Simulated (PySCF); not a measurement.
Isomers of C5H14N2SSi, mass 162.065 u with the commonest isotopes. Method used: PBE0/pcSseg-1 in PySCF (dipole) on a GFN2-xTB geometry, gas phase. One conformer each, none proved a minimum here; rigid rotors.

Problem. Order these by rotational constant A, smallest first.
A. `[CH3:1][C:2]1([S:3][Si:4]([CH3:5])([NH2:6])[NH2:7])[CH2:8][CH2:9]1` with C1–C2–S3–Si4 69°, C2–S3–Si4–C5 47°, S3–Si4–N6–H 55° and -79°, S3–Si4–N7–H -178° and -41°
B. `[CH3:1][S:2][CH2:3][Si@@:4]1([NH2:5])[CH2:6][CH2:7][N:8]1[CH3:9]` with C1–S2–C3–Si4 177°, S2–C3–Si4–N5 60°, C3–Si4–N5–H 180° and -33°
C. `[CH3:1][S:2][C:3]1([Si:4]([CH3:5])([NH2:6])[NH2:7])[CH2:8][CH2:9]1` with C1–S2–C3–Si4 88°, S2–C3–Si4–C5 -162°, C3–Si4–N6–H 62° and -166°, C3–Si4–N7–H 78° and -58°

Solution. C (1529 MHz), A (1897 MHz), B (1945 MHz).

Problem. Order these by radius of gyration √(Σ m r²/M), largest first.
A. `[CH3:1][C:2]1([S:3][Si:4]([CH3:5])([NH2:6])[NH2:7])[CH2:8][CH2:9]1` with C1–C2–S3–Si4 69°, C2–S3–Si4–C5 47°, S3–Si4–N6–H 55° and -79°, S3–Si4–N7–H -178° and -41°
B. `[CH3:1][S:2][CH2:3][Si@@:4]1([NH2:5])[CH2:6][CH2:7][N:8]1[CH3:9]` with C1–S2–C3–Si4 177°, S2–C3–Si4–N5 60°, C3–Si4–N5–H 180° and -33°
C. `[CH3:1][S:2][C:3]1([Si:4]([CH3:5])([NH2:6])[NH2:7])[CH2:8][CH2:9]1` with C1–S2–C3–Si4 88°, S2–C3–Si4–C5 -162°, C3–Si4–N6–H 62° and -166°, C3–Si4–N7–H 78° and -58°

Solution. B (2.372 Å), A (2.221 Å), C (2.156 Å).

Problem. Order these by rotational constant B, largest first.
A. `[CH3:1][S:2][CH2:3][Si@@:4]1([NH2:5])[CH2:6][CH2:7][N:8]1[CH3:9]` with C1–S2–C3–Si4 177°, S2–C3–Si4–N5 60°, C3–Si4–N5–H 180° and -33°
B. `[CH3:1][C:2]1([S:3][Si:4]([CH3:5])([NH2:6])[NH2:7])[CH2:8][CH2:9]1` with C1–C2–S3–Si4 69°, C2–S3–Si4–C5 47°, S3–Si4–N6–H 55° and -79°, S3–Si4–N7–H -178° and -41°
C. `[CH3:1][S:2][C:3]1([Si:4]([CH3:5])([NH2:6])[NH2:7])[CH2:8][CH2:9]1` with C1–S2–C3–Si4 88°, S2–C3–Si4–C5 -162°, C3–Si4–N6–H 62° and -166°, C3–Si4–N7–H 78° and -58°

Solution. C (929.6 MHz), B (764.6 MHz), A (683.6 MHz).

```tsv
SMILES	point group	Ia (u·Å²)	Ib (u·Å²)	Ic (u·Å²)	κ	μa (D)	μb (D)	μc (D)
CC1(S[Si](C)(N)N)CC1	C1	266.40	660.99	670.83	-0.98	1.04	0.48	0.58
CSC1([Si](C)(N)N)CC1	C1	330.43	543.68	632.19	-0.64	0.81	0.02	0.32
CSC[Si@@]1(N)CCN1C	C1	259.80	739.29	824.76	-0.89	0.55	0.18	0.36
```

Time and hardware: 3 timed runs behind this (PBE0/pcSseg-1 NMR shielding; inputs of 23 atoms) needed 57 s to 1.9 min of wall time each, on one thread of Arm Neoverse N1 or Arm Neoverse V2. The hosts were shared, so the times are rough.
